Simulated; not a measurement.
All-electron atom: Th3+ in [Xe] 4f14 5d9 5f2 6s2 6p6 (not the ground configuration). All-electron calculation, non-relativistic Kohn-Sham, PBE, spin-polarised, spherical densities, point nucleus; open shells are filled with parallel spins first (spin-orbit coupling, left out, can overturn this in heavy ions); relativity is left out, which matters for an element this heavy. Program: a radial shooting solver on a logarithmic mesh with Libxc functionals.

Normalised radial functions P(r) = r R(r), r in bohr:

| r | 5d down | 6s down |
|---|---|---|
| 0.001559 | 0.0000 | 0.0416 |
| 0.002096 | 0.0001 | 0.0532 |
| 0.002819 | 0.0002 | 0.0667 |
| 0.00379 | 0.0005 | 0.0814 |
| 0.005095 | 0.0011 | 0.0957 |
| 0.00685 | 0.0026 | 0.1063 |
| 0.009136 | 0.0058 | 0.1079 |
| 0.01228 | 0.0128 | 0.0934 |
| 0.01651 | 0.0273 | 0.0551 |
| 0.0222 | 0.0562 | -0.0106 |
| 0.02985 | 0.1090 | -0.0941 |
| 0.04014 | 0.1956 | -0.1630 |
| 0.05396 | 0.3148 | -0.1632 |
| 0.07255 | 0.4334 | -0.0509 |
| 0.09754 | 0.4653 | 0.1387 |
| 0.1301 | 0.3013 | 0.2474 |
| 0.1749 | -0.1044 | 0.1094 |
| 0.2352 | -0.5545 | -0.2143 |
| 0.3162 | -0.6433 | -0.3342 |
| 0.4251 | -0.1286 | 0.0124 |
| 0.5715 | 0.6959 | 0.4593 |
| 0.7684 | 1.1995 | 0.3629 |
| 1.033 | 1.0637 | -0.2995 |
| 1.389 | 0.5871 | -0.8569 |
| 1.852 | 0.2125 | -0.8577 |
| 2.491 | 0.0441 | -0.4812 |
| 3.348 | 0.0047 | -0.1541 |
| 4.502 | 0.0002 | -0.0258 |
| 6.053 | 0.0000 | -0.0018 |

5d down: eigenvalue -116.81 eV, 2 radial nodes at r = 0.164, 0.446 bohr, <r> = 0.919 bohr, 90 % of the charge inside 1.34 bohr. 6s down: eigenvalue -54.873 eV, 5 radial nodes at r = 0.0213, 0.0789, 0.194, 0.422, 0.916 bohr, <r> = 1.73 bohr, 90 % of the charge inside 2.45 bohr.

Run time: the calculation behind this took 0.22 s of wall time on one thread (processor not recorded).
